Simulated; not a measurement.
Results of a calculation; reference values are marked as such.
Species: the cerium ion Ce3+. Configuration: [Xe] 4f1. Code: a radial shooting solver on a logarithmic mesh with Libxc functionals. Model: scalar-relativistic Kohn-Sham, PBEsol, spin-polarised, spherical densities, point nucleus; open shells are filled with parallel spins first (spin-orbit coupling, left out, can overturn this in heavy ions).

Radial electron density D(r) = 4 pi r^2 rho(r):

```
   r/bohr * D(r) (the largest magnitude, 100, reaches the edge; | marks zero)
 0.001145 | *
 0.001312 | *
 0.001503 |  *
 0.001736 |   *
 0.001989 |    *
 0.002297 |     *
 0.002632 |      *
 0.003015 |        *
 0.003482 |          *
 0.003989 |            *
  0.00457 |               *
 0.005278 |                  *
 0.006047 |                     *
 0.006928 |                        *
 0.008001 |                            *
 0.009167 |                                *
  0.01059 |                                   *
  0.01213 |                                      *
   0.0139 |                                        *
  0.01605 |                                         *
  0.01839 |                                         *
  0.02106 |                                        *
  0.02433 |                                      *
  0.02787 |                                     *
  0.03193 |                                    *
  0.03688 |                                    *
  0.04225 |                                       *
  0.04879 |                                           *
   0.0559 |                                                *
  0.06405 |                                                    *
  0.07397 |                                                      *
  0.08474 |                                                     *
  0.09709 |                                                 *
   0.1121 |                                            *
   0.1285 |                                        *
   0.1484 |                                        *
     0.17 |                                          *
   0.1947 |                                              *
   0.2249 |                                              *
   0.2577 |                                          *
   0.2952 |                                 *
   0.3409 |                       *
   0.3906 |                 *
   0.4475 |                *
   0.5168 |                  *
   0.5921 |                   *
   0.6838 |                  *
   0.7834 |              *
   0.8975 |         *
    1.036 |      *
    1.188 |     *
    1.361 |    *
    1.571 |   *
      1.8 |  *
    2.062 | *
    2.382 |*
    2.729 |*
    3.151 *
    3.611 *
    4.137 *
    4.777 *
    5.473 *
```

D(r) has 4 maxima, at r = 0.0171, 0.0758, 0.214, 0.592 bohr, and minima at 0.0330, 0.141, 0.433 bohr, inside which lie 1.96, 11.20, 28.96 electrons.

Cost: the calculation behind this took 0.26 s on one thread (processor not recorded).
